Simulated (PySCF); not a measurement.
PySCF was given this input:
```python
from pyscf import gto, scf

mol = gto.Mole()
mol.atom = '''
    F    -0.00000000   -0.00000000   -1.21895791
    B     0.00000000    0.00000000    0.00000000
    F     0.00000000    0.00000000    1.21895791
'''
mol.basis = '3-21g'
mol.charge = 1
mol.verbose = 3
mol.build()

mf = scf.RHF(mol)
mf.kernel()
```

Question: What does this run give for the HOMO energy, HOMO-LUMO gap, Mulliken (on the basis functions themselves) charges in atom order?

Answer: 
```json
{
 "HOMO energy": "-28.12 eV",
 "HOMO-LUMO gap": "23.74 eV",
 "Mulliken (on the basis functions themselves) charges in atom order": "F1 -0.18, B2 1.37, F3 -0.18"
}
```
